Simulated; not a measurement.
```yaml
crystal:
  periodic: [false, false, false]
  atoms:
    - {symbol: C, position_ang: [-1.664752, -0.027697, -0.213438]}
    - {symbol: C, position_ang: [-0.252023, -0.554116, -0.464539]}
    - {symbol: B, position_ang: [0.893020, 0.405264, 0.008203]}
    - {symbol: N, position_ang: [1.901008, 0.037709, 0.886184]}
    - {symbol: Br, position_ang: [0.947493, 2.237320, -0.667410]}
    - {symbol: H, position_ang: [-1.818246, 0.932313, -0.710066]}
    - {symbol: H, position_ang: [-2.419522, -0.723933, -0.585729]}
    - {symbol: H, position_ang: [-1.849551, 0.122578, 0.853242]}
    - {symbol: H, position_ang: [-0.120626, -0.723178, -1.540700]}
    - {symbol: H, position_ang: [-0.129013, -1.534338, 0.011472]}
    - {symbol: H, position_ang: [2.638955, 0.657804, 1.172368]}
    - {symbol: H, position_ang: [1.950255, -0.884824, 1.284414]}
basis:
  gaussian: {orbitals: cc-pVDZ, point_charges: [{charge: -1.00, position_ang: [6.361, -0.948, -0.387]}]}
total_charge: 5
magnetization: {spin_polarized: true, initial_magnetization: 1}
hamiltonian: {xc: {name: PBE0-DH}}
```

```sh
$ dft run in.yaml --threads 4 --pin off --events-out ev --progress --plain --max-ram 10444MiB
```

Output, abridged:

```
Functional definition: PBE0-DH
1145 factors; integrals over basis functions are off by at most 1.2e-3 eV
mean field evaluation 1: about -74195.7087 eV, gradient 1.0e2 eV
mean field evaluation 2: about -74195.8687 eV, gradient 1.0e2 eV
mean field evaluation 4: about -74221.7973 eV, gradient 9.2e1 eV
mean field evaluation 8: about -74278.7532 eV, gradient 2.2e1 eV
mean field evaluation 16: about -74283.8819 eV, gradient 4.6e0 eV
mean field evaluation 32: about -74285.8018 eV, gradient 4.8e-2 eV
mean field evaluation 64: about -74286.0420 eV, gradient 7.9e-2 eV
mean field evaluation 96: about -74286.4473 eV, gradient 2.6e-2 eV
mean field evaluation 160: about -74286.5832 eV, gradient 1.5e-6 eV
mean field -74286.58317348 eV, -2729.9815783707 hartree, gradient 4.7e-6 eV, S^2 2.698703; 23 other end points of the search recorded, 0 dependent functions left out
13 core orbitals not correlated: weight in the atoms' cores, before any rotation towards them, 1.000 or more for the frozen orbitals, at most 0.000 for the correlated occupied ones
reference -74286.58318787 eV, -2729.9815788997 hartree; 18, 17 occupied and 87, 88 virtual orbitals, 1145 factors
second order -18.66729301 eV of doubles, -0.00000000 eV of singles
Total energy: -74288.91659950 eV, -2730.0673301953 hartree
```

Task: What is wrong with this run?

Result: The charge is far from anything that the molecule holds. Self-consistency was reached. The result belongs to that input, not to the molecule as meant.
